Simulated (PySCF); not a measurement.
Positional isomers: propene amino. Gas-phase values, no solvent. One relaxed conformer stands for each flexible species; it need not be the lowest. Strings in code marks are SMILES.

The four lowest singlet excitations (Tamm–Dancoff). Computed with r2SCAN-D4/def2-TZVP (PySCF). Excitations are Tamm–Dancoff values on a coarser integration grid. The basis has no diffuse functions, so Rydberg states are missing or too high.

```json
[
 {"state": "S1", "energy (eV)": "5.93", "wavelength (nm)": "209", "oscillator strength": "0.019"},
 {"state": "S2", "energy (eV)": "6.90", "wavelength (nm)": "180", "oscillator strength": "0.401"},
 {"state": "S3", "energy (eV)": "7.27", "wavelength (nm)": "171", "oscillator strength": "0.027"},
 {"state": "S4", "energy (eV)": "7.59", "wavelength (nm)": "163", "oscillator strength": "0.007"}
]
```

Which member gives these states?
(A) `C/C=C\N`
(B) `C=C(C)N`
(C) `C/C=C/N`
(D) `C=CCN`

B, `C=C(C)N`
